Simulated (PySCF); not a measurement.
# Ionisation energy of Cf⁹³⁺ by level of theory

Cf⁹³⁺ [He] 2s2 2p1 [2p1/2^1, M_J = 1/2] → Cf⁹⁴⁺ [He] 2s2, as a difference of total energies. All numbers are calculated (PySCF 2.14, the two-component X2C-1e Hamiltonian, in an uncontracted even-tempered set (16 s from 100 bohr⁻², ratio 2.4; 14 p from 130 bohr⁻², ratio 2.4; 5 d from 410 bohr⁻², ratio 2.6; 4 f from 620 bohr⁻², ratio 2.6)). Correlated levels: nothing frozen; the 26 highest virtual spinors dropped. "Screened" scales the spin-orbit matrix elements by Boettger's factors to mimic the two-electron term; Breit and QED terms are absent.

```csv
method,ionisation energy (eV)
GHF (spin-free),32931.2
GMP2 (spin-free),32931.6
GHF (screened spin-orbit),37165.7
GMP2 (screened spin-orbit),37162.5
```

Problem. How much does correlation contribute at GMP2 (screened spin-orbit)?

Solution. 37162.5 − (37165.7) = -3.2 eV, measured against GHF (screened spin-orbit).

For this ion Breit and QED terms and the two-electron picture change, all absent here, outweigh the correlation shift from GHF to GMP2.

The spin-free rows lack the spin-orbit shift.

For comparison: 37100 ± 400 eV (theoretical estimate listed by NIST; NIST Atomic Spectra Database, ionization energies).
